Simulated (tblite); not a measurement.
Compound: C8H10B2.
Bonds: B1–B2, B2–C3, C3–C4 (double), C4–C5, C5–C6 (double), C6–C7, C7–C8 (double), C8–C9, C9–C10 (double), C3–C9. Hydrogens: H11, H12 on B1; H13 on B2; H14 on C4; H15 on C5; H16 on C6; H17 on C7; H18 on C8; H19, H20 on C10.

Computed with GFN2-xTB (tblite), gas phase: L-BFGS steps from a force-field or distance-geometry start until the largest atomic force falls under 0.01 eV/Å.

Step 0: E = -667.9565 eV
```
atom  x, y, z in Å  |  force x, y, z in eV/Å
B1      3.2846   -1.1814   -0.1007   -0.417  -0.168   0.143
B2      2.1585    0.0632   -0.2278   -0.292  -0.093   0.157
C3      0.6124   -0.0735    0.0736    0.731   1.082  -0.736
C4      0.0674   -1.2523    0.3839   -1.545  -1.197   0.904
C5     -1.3515   -1.5174    0.7175    1.097   0.462  -0.795
C6     -2.4171   -0.8975    0.1784    0.194   0.648  -0.794
C7     -2.3896    0.2146   -0.7939   -0.199  -0.799   1.025
C8     -1.4378    1.1515   -0.8656    0.128  -0.558   0.265
C9     -0.2199    1.1505   -0.0476    0.095   0.704   0.002
C10     0.1754    2.3106    0.4907    0.300  -0.047   0.158
H11     2.9679   -2.2700    0.2322    0.350   0.071  -0.082
H12     4.4052   -0.9609   -0.3477    0.115  -0.223   0.027
H13     2.5828    1.1083   -0.5508   -0.309   0.215  -0.095
H14     0.7178   -2.1174    0.5200   -0.206   0.221  -0.072
H15    -1.5501   -2.3619    1.3478    0.139  -0.252   0.247
H16    -3.3924   -1.2893    0.4438   -0.050   0.179  -0.145
H17    -3.2808    0.3532   -1.3860   -0.140  -0.148  -0.018
H18    -1.6231    1.9873   -1.5240    0.291   0.097  -0.044
H19    -0.4028    3.2202    0.3663    0.178  -0.220   0.067
H20     1.0881    2.3728    1.0865   -0.460   0.025  -0.214
```

Task: Estimate the geometry and energy of step 1. (The exact step hangs on the optimiser's Hessian estimate; all steps are aligned on step 0, rigid shifts and turns removed.)

Result: E = -668.0487 eV, largest force 0.997 eV/Å
```
atom  x, y, z in Å  |  force x, y, z in eV/Å
B1      3.2786   -1.1838   -0.0987   -0.205   0.014   0.084
B2      2.1543    0.0618   -0.2255   -0.077   0.013   0.071
C3      0.6229   -0.0581    0.0631   -0.417  -0.742  -0.177
C4      0.0453   -1.2694    0.3968    0.238   0.968  -0.010
C5     -1.3358   -1.5108    0.7062   -0.120  -0.136  -0.199
C6     -2.4144   -0.8882    0.1671    0.145  -0.059  -0.088
C7     -2.3924    0.2032   -0.7792   -0.204  -0.025   0.257
C8     -1.4359    1.1435   -0.8618    0.008  -0.335   0.093
C9     -0.2186    1.1606   -0.0476    0.103   0.167  -0.078
C10     0.1797    2.3099    0.4930    0.058   0.337   0.107
H11     2.9729   -2.2689    0.2310    0.276  -0.071  -0.039
H12     4.4068   -0.9640   -0.3474   -0.047  -0.232   0.052
H13     2.5783    1.1114   -0.5521   -0.305   0.121  -0.080
H14     0.7148   -2.1142    0.5190   -0.151   0.070   0.029
H15    -1.5482   -2.3655    1.3513    0.187   0.164  -0.133
H16    -3.3931   -1.2867    0.4418    0.184   0.211  -0.200
H17    -3.2828    0.3511   -1.3863    0.043  -0.179   0.154
H18    -1.6189    1.9887   -1.5247    0.275  -0.173   0.109
H19    -0.4002    3.2170    0.3673    0.154  -0.147   0.083
H20     1.0815    2.3732    1.0835   -0.145   0.033  -0.035
```

The energy changes by -0.0922 eV. The first-order estimate −F·Δx gives -0.2035 eV and the mean of the old and new forces, exact on a quadratic surface, -0.0936 eV. The step makes an angle of 0° with the force vector and moves no atom by more than 0.031 Å.

What follows is the cost of the whole relaxation. Time: 2.5 s wall. Hardware: one thread, Arm Neoverse N1 (aarch64), shared host with 64 logical CPUs at a one-minute load of 62.
